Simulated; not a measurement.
Consider the ligand exchange at the Si–Te bond: `C=N[SiH2][TeH]` + NH₃ → `C=N[SiH2]N` + H₂Te.

Program: an electronic-structure code. Geometries: PBE0-D4/def2-TZVP. ΔE: electronic, gas phase. CCSD(T)/CBS adds triple-zeta CCSD(T) − MP2 to the extrapolated MP2 energy (def2 sets, frozen cores). This one scheme is used for every species. Functionals use def2-TZVPP. Elements past krypton have def2 core potentials. For Te outer-core shells are correlated without core-valence functions, which leaves a few kJ/mol of doubt a bond. One conformer a species, not always the lowest.

```json
{"level": "r2SCAN-D4", "ΔE (kcal/mol)": "4.0"}
{"level": "PBE0-D4", "ΔE (kcal/mol)": "5.3"}
{"level": "B2PLYP", "ΔE (kcal/mol)": "2.2"}
{"level": "PBE0", "ΔE (kcal/mol)": "4.4"}
{"level": "HF/def2-TZVPP", "ΔE (kcal/mol)": "-1.2"}
{"level": "MP2/def2-TZVPP", "ΔE (kcal/mol)": "4.0"}
{"level": "CCSD/def2-TZVPP", "ΔE (kcal/mol)": "1.5"}
{"level": "CCSD/CBS(def2)", "ΔE (kcal/mol)": "3.2"}
```

What does CCSD(T)/CBS give? (Best estimate.)

Computed: +4.1 kcal/mol. The listed levels differ from it by -0.1, 1.2, -1.9, 0.3, -5.3, -0.1, -2.6, -0.9 kcal/mol.

Largest T1 diagnostic among the species: 0.013.

From PBE to PBE0 (25 % exact exchange), in def2-TZVPP and without D4, ΔE moves by −0.8 kcal/mol. The D4 term adds +1.6 kcal/mol with B3LYP and +0.9 kcal/mol with PBE0; it sums over pairs of atoms, weighted by their polarisabilities, and B3LYP, whose exchange is more repulsive, gets the larger term.

B3LYP here is the variant with VWN-RPA as its local correlation; programs differ in this.

CCSD(T)/CBS has its own doubt, a few kJ/mol and more with outer-core shells, so smaller differences from it don't rank the levels.

Wall-clock times of runs on species here (3 to 10 atoms): PBE0-D4/def2-TZVPP single point (4 runs), 0.25 to 4.4 s each; r2SCAN-D4/def2-TZVPP single point (4 runs), 0.6 to 7 s each; PBE0-D4/def2-TZVP relaxation (4 runs), 1.4 to 57 s each; CCSD(T)/def2-TZVPP single point (4 runs), 0.75 s to 1.7 min each. They ran on 2 to 4 threads of various AMD EPYC and Intel Xeon processors (where recorded). Some hosts were shared with other jobs. The program was a development build.
